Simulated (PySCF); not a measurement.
A survey of 29Si NMR shifts

- GFN2-xTB geometry
- shielding tensors at PBE0/pcSseg-1 (GIAO)
- run in PySCF 2.14
- a single conformation, non-relativistic, no solvent model, rapidly exchanging positions averaged

Shieldings were converted by a linear fit to measured shifts: 29Si: δ = 279.94 − 0.822σ (rms 8.9 ppm, 72 shifts, 25.8 ppm with the 6 outliers that the fit left out vs TMS, solution or neat liquid). Occasional misses reach two or three times the rms, and more in compound classes unlike the fitted ones.

(1) Give the 29Si shifts of `F[C@@H]1SCS[SiH2][C@H]1S[SiH3]`, `[SiH3]S[SiH]([SiH3])[SiH3]`, `CC(=O)O[SiH2]N([SiH3])[SiH3]`, `ClC1=CC=C(C(Cl)(Cl)Cl)[SiH2]1`, `[SiH3][C@@H]1CC[Si@@H]1[SiH2]Cl`, `C=CC[Si@@H](Cl)[C@H](C)OC`, `[SiH3]C[C@@H]1C[Si@H](Cl)[SiH2]1`, `[SiH3]/C=C(\Cl)[SiH2]C[SiH3]`.

(2) Order these by 29Si shift, lowest first.
A. CC[C@@H]1CC[C@H](Cl)[SiH2]O1
B. CO[C@@H](C)[Si@@H](Cl)C1CC1
C. C=N[SiH2]P

## Answers

(1) 
```csv
compound,environment,δ (ppm)
[F:1][C@@H:2]1[S:3][CH2:4][S:5][SiH2:6][C@H:7]1[S:8][SiH3:9],"Si6: silicon bonded to C, S, 2 H, in a 6-membered ring",-31.7
[F:1][C@@H:2]1[S:3][CH2:4][S:5][SiH2:6][C@H:7]1[S:8][SiH3:9],"Si9: silicon bonded to S, 3 H",-50.8
[SiH3:1][S:2][SiH:3]([SiH3:4])[SiH3:5],"Si3: silicon bonded to S, 2 Si, H",-51.7
[SiH3:1][S:2][SiH:3]([SiH3:4])[SiH3:5],"Si1: silicon bonded to S, 3 H",-58.4
[SiH3:1][S:2][SiH:3]([SiH3:4])[SiH3:5],"Si4/5: silicon bonded to Si, 3 H (×2)",-101.2
[CH3:1][C:2](=[O:3])[O:4][SiH2:5][N:6]([SiH3:7])[SiH3:8],"Si5: silicon bonded to N, O, 2 H",-25.7
[CH3:1][C:2](=[O:3])[O:4][SiH2:5][N:6]([SiH3:7])[SiH3:8],"Si7/8: silicon bonded to N, 3 H (×2)",-47.3
ClC1=CC=C(C(Cl)(Cl)Cl)[SiH2]1,"silicon bonded to 2 C, 2 H, in a 5-membered ring",-43.6
[SiH3:1][C@@H:2]1[CH2:3][CH2:4][Si@@H:5]1[SiH2:6][Cl:7],"Si5: silicon bonded to 2 C, Si, H, in a 4-membered ring",-28.3
[SiH3:1][C@@H:2]1[CH2:3][CH2:4][Si@@H:5]1[SiH2:6][Cl:7],"Si6: silicon bonded to Cl, Si, 2 H",-39.1
[SiH3:1][C@@H:2]1[CH2:3][CH2:4][Si@@H:5]1[SiH2:6][Cl:7],"Si1: silicon bonded to C, 3 H",-63.6
C=CC[Si@@H](Cl)[C@H](C)OC,"silicon bonded to 2 C, Cl, H",-0.2
[SiH3:1][CH2:2][C@@H:3]1[CH2:4][Si@H:5]([Cl:6])[SiH2:7]1,"Si5: silicon bonded to C, Cl, Si, H, in a 4-membered ring",-6.7
[SiH3:1][CH2:2][C@@H:3]1[CH2:4][Si@H:5]([Cl:6])[SiH2:7]1,"Si7: silicon bonded to C, Si, 2 H, in a 4-membered ring",-33.5
[SiH3:1][CH2:2][C@@H:3]1[CH2:4][Si@H:5]([Cl:6])[SiH2:7]1,"Si1: silicon bonded to C, 3 H",-67.9
[SiH3:1]/[CH:2]=[C:3](\[Cl:4])[SiH2:5][CH2:6][SiH3:7],"Si5: silicon bonded to 2 C, 2 H",-37.0
[SiH3:1]/[CH:2]=[C:3](\[Cl:4])[SiH2:5][CH2:6][SiH3:7],"Si7: silicon bonded to C, 3 H",-69.0
[SiH3:1]/[CH:2]=[C:3](\[Cl:4])[SiH2:5][CH2:6][SiH3:7],"Si1: silicon bonded to C, 3 H",-81.6
```

(2) C (-39.4 ppm, silicon bonded to N, P, 2 H), A (-24.1 ppm, silicon bonded to C, O, 2 H, in a 6-membered ring), B (-5.5 ppm, silicon bonded to 2 C, Cl, H).

Run times: 11 timed runs behind this (PBE0/pcSseg-1 NMR shielding; inputs of 10 to 22 atoms) took 14 s to 1.9 min of wall time each (median 56 s), on one thread of various Arm Neoverse and Intel Xeon processors (where recorded). Some hosts were shared, so the times are rough.
